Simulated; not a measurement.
`F[CH]1[SiH2][Al]1[F]` + H₂ → `[F][Al]1[CH2][SiH2]1` + H–F at 298.15 K and 1 bar (hydrogenolysis of a C–F bond).

Calculated with an electronic-structure code (gas phase, PBE0-D4/def2-TZVP geometries, no zero-point term in ΔE). CCSD(T)/CBS adds triple-zeta CCSD(T) − MP2 to the extrapolated MP2 energy (def2 sets, frozen cores). This one scheme is used for every species.

```csv
species,CCSD(T)/CBS energy (Eh),H − E (kJ/mol),S (J/(mol·K))
`F[CH]1[SiH2][Al]1[F]`,-770.53368,117.4,341.5
H₂,-1.17544,35.1,130.4
`[F][Al]1[CH2][SiH2]1`,-671.36747,133.7,323.2
H–F,-100.39570,33.5,173.6
```

H − E and S are ideal-gas, rigid-rotor, harmonic terms from PBE0-D4/def2-TZVP, for one conformer and one mirror image of each species. For small species the MP2-based limit differs from directly extrapolated CCSD(T) by up to some mEh (0.8 for H₂); such offsets cancel only in part. 1 Eh = 2625.50 kJ/mol, R = 8.31446 J/(mol·K).

Q: By hand: ΔE, ΔH, ΔS and ΔG.

A: ΔE = (-671.36747) + (-100.39570) − (-770.53368) − (-1.17544) = -0.05405 Eh = -141.9 kJ/mol. Δ(H − E) = 133.7 + 33.5 − 117.4 − 35.1 = 14.7, so ΔH = -127.2 kJ/mol. ΔS = 323.2 + 173.6 − 341.5 − 130.4 = 24.9 J/(mol·K). ΔG = -127.2 − 298.15 × (24.9)/1000 = -134.6 kJ/mol.

Q: By hand: the equilibrium constant, and the temperature at which ΔG would vanish if ΔH and ΔS stayed fixed.

A: log₁₀ K = −ΔG/(RT ln 10) = 23.6. ΔH and −TΔS have one sign here, so there is no such temperature.

ΔH outweighs TΔS. A doubt of 5 kJ/mol in ΔE shifts log₁₀ K by 0.9 here. Other conformers and mirror images would add mixing entropy, several J/(mol·K) or more a flexible species. These are equilibria of isolated gas molecules and say nothing of rates. Largest T1 diagnostic: 0.015 (customary marks: 0.02 for closed shells, 0.045 for open ones).

Wall times of runs on species here (2 to 8 atoms): PBE0-D4/def2-TZVP relaxation (4 runs), 0.15 to 34 s each; PBE0-D4/def2-TZVP vibrational analysis (4 runs), 0.15 s to 2.1 min each. They ran on 2 threads of Arm Neoverse V2 or Intel Xeon 6975P-C (where recorded). Some hosts were shared with other jobs. The program was a development build.
